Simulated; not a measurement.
The gradient vanishes at this geometry of AlBH6.

```xyz
8

Al    -0.2468     0.0000    -1.0321
B      0.2064     0.0000     0.9710
H      1.1719     0.0000     0.1310
H     -0.4356     1.3846    -1.7886
H     -0.4356    -1.3846    -1.7886
H     -0.4540     1.0100     0.7136
H      0.6477     0.0000     2.0804
H     -0.4540    -1.0100     0.7136
```
Charge 0, spin multiplicity 1.

**Question.** Minimum or saddle, according to PBE-D3(BJ)/def2-TZVP, restricted as run?

**Answer.** First-order saddle, 287i cm⁻¹. Vibrational wavenumbers (cm⁻¹): 287i, 330, 478, 560, 598, 647, 793, 1051, 1090, 1149, 1232, 1300 (the lowest ones). The lowest imaginary mode moves mainly H8, H6, H7, H4, H5. Stepping along it and relaxing lowers the energy by 3.59 kcal/mol: no bond breaks, H3 stays a bridge between B and Al and H8 becomes the second one, and the end is three-dimensional, 9 bonds (1 Al with 5 neighbours, 1 B with 5 neighbours, 2 H with 2 neighbours), and the point group is then C2v (minimum). The finite-difference Hessian keeps the D3 coordination weights fixed.
